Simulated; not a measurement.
Values are calculated unless marked as measured or tabulated.
Cd3+, 45 electrons, occupied as [Ar] 3d10 4s2 4p5.75 4d9 5p0.25 (fractional occupations, a model configuration). Level of theory: scalar-relativistic Kohn-Sham, SCAN, spin-polarised, spherical densities, finite nucleus; open shells are filled with parallel spins first (spin-orbit coupling, left out, can overturn this in heavy ions); meta-GGA in the generalised Kohn-Sham scheme; Fermi nuclear charge, rms radius 4.6087 fm (a radial shooting solver on a logarithmic mesh with Libxc functionals).

Normalised radial functions P(r) = r R(r), r in bohr:

```
   r/bohr * 4d down (the largest magnitude, 0.971, reaches the edge; | marks zero)
 0.001615                             *
 0.002137                             *
 0.002851                             *
 0.003802                             *
 0.005031                             *
  0.00671                             *
  0.00895                             *
  0.01194                             *
  0.01579                             *
  0.02106                             *
   0.0281                             *
  0.03717                             |*
  0.04958                             | *
  0.06613                             |  *
   0.0882                             |     *
   0.1167                             |        *
   0.1557                             |           *
   0.2076                             |             *
   0.2747                             |           *
   0.3664                             |    *
   0.4886                      *      |
   0.6517         *                   |
   0.8623  *                          |
     1.15   *                         |
    1.534          *                  |
     2.03                  *          |
    2.707                        *    |
    3.611                            *|
    4.816                             *
    6.372                             *
    8.498                             *
```

4d down: eigenvalue -47.165 eV, 1 radial node at r = 0.416 bohr, <r> = 1.18 bohr, 90 % of the charge inside 1.83 bohr.

Run time: the run behind this took 0.23 s (wall time) on one thread (processor not recorded).
